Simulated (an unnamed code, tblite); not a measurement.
Forces on trans-[Cr(NCS)2(acac)2]- (C₁₂H₁₄CrN₂O₄S₂⁻) at its PBE-D4/def2-SVP geometry. Total charge -1; quartet.

The xTB rows come from tblite. Single mean-field runs in def2-TZVP are fitted with def2-universal-jkfit. No other spin state of charge -1 was run.

GFN1-xTB (tblite), largest force 1.64 eV/Å:

```xyz
35
positions Å, forces eV/Å
C    -3.147    0.130    0.306    0.685   -0.031   -0.077
C     3.141   -0.134   -0.293   -0.686    0.034    0.068
C    -0.164    1.582   -2.449    0.095   -0.382    1.217
C    -0.173    2.956   -3.088   -0.003    0.532   -0.184
C    -0.282    0.432   -3.263    0.002   -0.002    0.019
C    -0.288   -0.891   -2.765    0.117    0.054    1.274
C    -0.416   -2.053   -3.730   -0.041   -0.466   -0.313
C     0.160   -1.581    2.446   -0.101    0.383   -1.218
C     0.164   -2.955    3.086   -0.005   -0.532    0.184
C     0.284   -0.431    3.260   -0.003    0.003   -0.019
C     0.290    0.892    2.762   -0.122   -0.053   -1.274
C     0.431    2.054    3.726    0.055    0.466    0.311
Cr   -0.004    0.001   -0.001   -0.001    0.001   -0.002
N    -1.958    0.079    0.179   -1.417    0.063    0.165
N     1.951   -0.079   -0.179    1.420   -0.072   -0.140
O    -0.048    1.583   -1.179   -0.161   -0.395   -1.580
O    -0.192   -1.223   -1.538   -0.095    0.793   -1.429
O     0.040   -1.582    1.177    0.166    0.395    1.580
O     0.186    1.224    1.536    0.105   -0.793    1.428
S    -4.759    0.199    0.476    1.262   -0.054   -0.134
S     4.755   -0.209   -0.446   -1.263    0.059    0.120
H    -0.258    2.917   -4.190    0.044    0.001    0.552
H    -1.019    3.543   -2.674    0.413   -0.364   -0.227
H     0.756    3.493   -2.808   -0.460   -0.337   -0.163
H    -0.374    0.576   -4.348    0.040   -0.063    0.477
H    -0.510   -1.730   -4.783    0.046   -0.144    0.533
H    -1.301   -2.661   -3.450    0.436    0.376   -0.143
H     0.470   -2.712   -3.624   -0.435    0.402   -0.056
H     0.272   -2.917    4.186   -0.053   -0.001   -0.551
H    -0.779   -3.479    2.826    0.470    0.332    0.151
H     0.992   -3.554    2.654   -0.402    0.368    0.236
H     0.381   -0.575    4.345   -0.042    0.063   -0.476
H     0.500    1.731    4.781   -0.038    0.144   -0.533
H    -0.437    2.734    3.604    0.422   -0.411    0.066
H     1.335    2.638    3.459   -0.450   -0.366    0.135
```

GFN2-xTB (tblite), largest force 2.32 eV/Å:

```
C 1.382 -0.060 -0.149
C -1.383 0.065 0.134
C 0.031 -0.316 0.472
C -0.008 0.549 -0.249
C 0.013 -0.020 0.154
C 0.056 0.183 0.537
C -0.047 -0.466 -0.380
C -0.033 0.316 -0.473
C 0.000 -0.549 0.250
C -0.015 0.020 -0.154
C -0.058 -0.183 -0.537
C 0.061 0.465 0.379
Cr -0.003 0.001 -0.001
N -2.299 0.100 0.253
N 2.302 -0.110 -0.223
O -0.104 -0.063 -1.103
O -0.081 0.347 -1.051
O 0.108 0.061 1.105
O 0.088 -0.347 1.052
S 1.396 -0.059 -0.148
S -1.398 0.065 0.133
H 0.050 -0.014 0.635
H 0.450 -0.360 -0.253
H -0.502 -0.332 -0.182
H 0.050 -0.079 0.595
H 0.054 -0.151 0.616
H 0.474 0.377 -0.169
H -0.476 0.405 -0.075
H -0.061 0.014 -0.633
H 0.511 0.326 0.170
H -0.439 0.366 0.263
H -0.053 0.079 -0.595
H -0.044 0.151 -0.617
H 0.464 -0.416 0.085
H -0.487 -0.365 0.161
```

PBE-D4/def2-TZVP (unnamed code), largest force 0.97 eV/Å:

```
C 0.680 -0.031 -0.078
C -0.681 0.034 0.068
C -0.022 -0.130 -0.207
C 0.003 0.188 -0.013
C 0.002 -0.003 0.019
C -0.010 0.180 -0.167
C -0.010 -0.179 -0.061
C 0.025 0.130 0.207
C -0.007 -0.188 0.014
C -0.003 0.003 -0.019
C 0.008 -0.180 0.167
C 0.015 0.178 0.060
Cr 0.000 0.000 -0.001
N -0.959 0.042 0.107
N 0.960 -0.046 -0.094
O -0.010 0.081 -0.118
O -0.013 -0.047 -0.135
O 0.008 -0.081 0.118
O 0.016 0.048 0.135
S 0.171 -0.007 -0.017
S -0.171 0.008 0.016
H 0.021 -0.018 0.288
H 0.204 -0.162 -0.116
H -0.227 -0.150 -0.085
H 0.026 -0.041 0.309
H 0.026 -0.058 0.282
H 0.214 0.171 -0.079
H -0.215 0.183 -0.036
H -0.027 0.018 -0.287
H 0.231 0.147 0.079
H -0.198 0.165 0.121
H -0.028 0.041 -0.309
H -0.020 0.057 -0.283
H 0.210 -0.188 0.041
H -0.220 -0.165 0.074
```

Wall times with 35 atoms in the input: PBE-D4/def2-TZVP single point in the unnamed code, 10 s on one NVIDIA H100 GPU, with 4 threads of AMD EPYC 7R13. The hosts and some GPUs were shared with other jobs. The unnamed code was a development build.
